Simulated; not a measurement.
Reactions of AlBFH₅Si, SMILES `F[B]([AlH2])[SiH3]`.

Gas-phase electronic energies from the program, PBE0-D4/def2-TZVP geometries. CCSD(T)/CBS is the MP2 limit (def2-TZVPP, def2-QZVPP) plus CCSD(T) − MP2 in def2-TZVPP, frozen cores. Functionals use def2-TZVPP. def2 core potentials past Kr. For Se, Sn, Te outer-core shells are correlated without core-valence functions, which leaves a few kJ/mol of doubt a bond. Scalar relativity is left out up to krypton. One conformer a species, not always the lowest.

| reaction | CCSD(T)/CBS(def2) (kcal/mol) |
| --- | --- |
| `F[B]([AlH2])[SiH3]` + `[AlH2][SeH]` → `[AlH2][Se][SiH3]` + `F[BH][AlH2]` | -21.4 |
| `F[B]([AlH2])[SiH3]` + `[CH3][AlH][TeH]` → `[CH3][AlH][Te][SiH3]` + `F[BH][AlH2]` | -21.2 |
| `F[B]([AlH2])[SiH3]` + `F[SiH2]O[SiH2][SiH3]` → `[AlH2][B]([SiH3])[SiH3]` + `F[SiH2]O[SiH2]F` | ? |
| `F[B]([AlH2])[SiH3]` + CH₃NH₂ → `C[NH][AlH2]` + `FB[SiH3]` | ? |
| `F[B]([AlH2])[SiH3]` + `O[Si](O)(F)O[SiH3]` → `[AlH2][B]([SiH3])O[SiH3]` + `O[Si](O)(F)F` | -6.4 |
| `F[B]([AlH2])[SiH3]` + `CB(C)F` → `FB(F)[SiH3]` + `C[B](C)[AlH2]` | -2.6 |
| `F[B]([AlH2])[SiH3]` + `NC(O)=S` → `NC(=S)[O][AlH2]` + `FB[SiH3]` | ? |
| `F[B]([AlH2])[SiH3]` + `C=[CH][Al]([CH3])[CH3]` → `C=[CH][Al]([CH3])[SiH3]` + `C[B](F)[AlH2]` | -10.6 |
| `F[B]([AlH2])[SiH3]` + `N=[CH][SnH3]` → `[SiH3]/N=[CH]\[SnH3]` + `F[BH][AlH2]` | -13.8 |
| `F[B]([AlH2])[SiH3]` + `C#CCC` → `C[B](F)[AlH2]` + `C#CC[SiH3]` | -18.2 |

**Question.** Fill in the missing values. (An estimate is asked.)

**Answer.** The calculation gave: `F[B]([AlH2])[SiH3]` + `F[SiH2]O[SiH2][SiH3]` → `[AlH2][B]([SiH3])[SiH3]` + `F[SiH2]O[SiH2]F`: -13.4 kcal/mol; `F[B]([AlH2])[SiH3]` + CH₃NH₂ → `C[NH][AlH2]` + `FB[SiH3]`: -33.5 kcal/mol; `F[B]([AlH2])[SiH3]` + `NC(O)=S` → `NC(=S)[O][AlH2]` + `FB[SiH3]`: -36.0 kcal/mol.

Largest T1 diagnostic: 0.017, for `NC(=S)[O][AlH2]`.

Wall times of runs on species here (5 to 14 atoms): PBE0-D4/def2-TZVPP single point (27 runs), 1.1 to 5.5 s each; MP2/def2-QZVPP single point (27 runs), 4.9 to 43 s each; PBE0-D4/def2-TZVP relaxation (27 runs), 4.4 s to 3.8 min each; CCSD(T)/def2-TZVPP single point (27 runs), 7 s to 13 min each; PBE0-D4/def2-TZVP vibrational analysis (21 runs), 25 s to 3.7 min each. They ran on 2 to 4 threads of various AMD EPYC, Arm Neoverse and Intel Xeon processors (where recorded). Some hosts were shared with other jobs. The program was a development build.
